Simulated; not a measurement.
A set of 12 reactions (substitution), with CCSD(T)/CBS values in kJ/mol:

```csv
reaction,ΔE
`CC(N)F` + H₂Se → `NC(F)[SeH]` + CH₄,30.2
`CC(N)F` + CH₃SH → `CSC(C)F` + NH₃,3.4
`CCNCN` + H₂S → `CCNCS` + NH₃,-18.1
`[SiH3]C#CS[SiH3]` + H₂S → `[SiH3]C#CS` + `[SiH3]S`,7.0
`CC(C)(C)[O][Ge][F]` + `OC(F)[SeH]` → `C[Se]C(O)F` + `CC(C)[O][Ge][F]`,23.9
`C[O][Ge]([CH3])([NH2])[F]` + `OB(S)Cl` → `CSB(O)Cl` + `[CH3][Ge]([NH2])([OH])[F]`,-49.9
`CCNCN` + `OB(O)S` → `CCSB(O)O` + `NCN`,-26.7
`[SiH3]OCCS` + H₂S → `SCCS` + `O[SiH3]`,-35.6
`OCB[SiH3]` + `BS` → `BSCB[SiH3]` + H₂O,-56.7
`[CH3][SnH2][N]=C=O` + `CCNC` → `CCN(C)C` + `O=C=[N][SnH3]`,58.5
`CC(C)NB(F)Cl` + `CC(C)[O][Ge][OH]` → `CC(C)[O][Ge][O]C(C)C` + `NB(F)Cl`,6.5
`[CH3][Al]([F])[S][SiH3]` + `C[S][Ge][SH]` → `C[S][Ge][S]C` + `[F][AlH][S][SiH3]`,57.3
```

Computed with an electronic-structure code on PBE0-D4/def2-TZVP structures; ΔE is electronic, products minus reactants. CCSD(T)/CBS adds triple-zeta CCSD(T) − MP2 to the extrapolated MP2 energy (def2 sets, frozen cores). This one scheme is used for every species. DFT in def2-TZVPP. B3LYP here is the variant with VWN-RPA as its local correlation; programs differ in this. Elements past krypton have def2 core potentials. For Ge, Se, Sn outer-core shells are correlated without core-valence functions, which leaves a few kJ/mol of doubt a bond. Scalar relativity is left out up to krypton. Each species was taken in one conformer, which may not be the lowest.

Question: Give the mean, mean absolute and largest difference (level minus CCSD(T)/CBS, kJ/mol) for: PBE-D4, r2SCAN-D4, B3LYP-D4, ωB97M-V, PBE, PBE0, MP2/def2-TZVPP, SCS-MP2/def2-TZVPP, HF/def2-QZVPP, MP2/def2-QZVPP, SCS-MP2/def2-QZVPP, HF/CBS(def2), MP2/CBS(def2), CCSD/CBS(def2). (Best estimate.)

Answer: The calculation gave: 
```json
{"level": "PBE-D4", "mean": "-1.4", "mean absolute": "2.9", "largest": "-10.9"}
{"level": "r2SCAN-D4", "mean": "0.4", "mean absolute": "3.3", "largest": "9.0"}
{"level": "B3LYP-D4", "mean": "0.7", "mean absolute": "4.4", "largest": "9.9"}
{"level": "ωB97M-V", "mean": "1.6", "mean absolute": "3.2", "largest": "9.5"}
{"level": "PBE", "mean": "0.0", "mean absolute": "3.9", "largest": "13.5"}
{"level": "PBE0", "mean": "1.4", "mean absolute": "3.8", "largest": "12.4"}
{"level": "MP2/def2-TZVPP", "mean": "-1.0", "mean absolute": "1.8", "largest": "-3.7"}
{"level": "SCS-MP2/def2-TZVPP", "mean": "0.9", "mean absolute": "2.5", "largest": "5.4"}
{"level": "HF/def2-QZVPP", "mean": "7.6", "mean absolute": "11.8", "largest": "28.8"}
{"level": "MP2/def2-QZVPP", "mean": "-2.2", "mean absolute": "3.2", "largest": "-7.1"}
{"level": "SCS-MP2/def2-QZVPP", "mean": "-0.3", "mean absolute": "1.0", "largest": "-3.0"}
{"level": "HF/CBS(def2)", "mean": "7.6", "mean absolute": "11.7", "largest": "28.7"}
{"level": "MP2/CBS(def2)", "mean": "-3.1", "mean absolute": "4.6", "largest": "-9.8"}
{"level": "CCSD/CBS(def2)", "mean": "1.6", "mean absolute": "2.1", "largest": "4.1"}
```

The largest T1 diagnostic in the set is 0.016, for `O=C=[N][SnH3]` (customary mark 0.02).

CCSD(T)/CBS is a level of theory with its own doubt, and the functionals carry their triple-zeta basis error, so these figures describe this set and don't rank the functionals.

Wall times of runs on species here (3 to 23 atoms): PBE-D4/def2-TZVPP single point (43 runs), 0.2 to 12 s each on 2 to 4 threads, plus one NVIDIA H100 GPU for 8 of the runs; B3LYP-D4/def2-TZVPP single point (43 runs), 0.25 to 15 s each on 2 to 4 threads, plus one NVIDIA H100 GPU for 8 of the runs; B97M-V/def2-TZVPP single point (27 runs), 0.55 to 29 s each on 2 to 4 threads, plus one NVIDIA H100 GPU for 3 of the runs; CCSD(T)/def2-QZVPP single point (9 runs), 1.4 to 30 s each on 2 to 4 threads, plus one NVIDIA H100 GPU for 2 of the runs; PBE0-D4/def2-TZVP relaxation (43 runs), 0.6 s to 2 min each on 2 to 4 threads, plus one NVIDIA H100 GPU for 12 of the runs; PBE0-D4/def2-TZVP vibrational analysis (26 runs), 0.8 s to 5.5 min each on 2 to 4 threads, plus one NVIDIA H100 GPU for 4 of the runs. They ran on various AMD EPYC, Arm Neoverse and Intel Xeon processors (where recorded). Some hosts and some GPUs were shared, so the times are rough. The program was a development build.
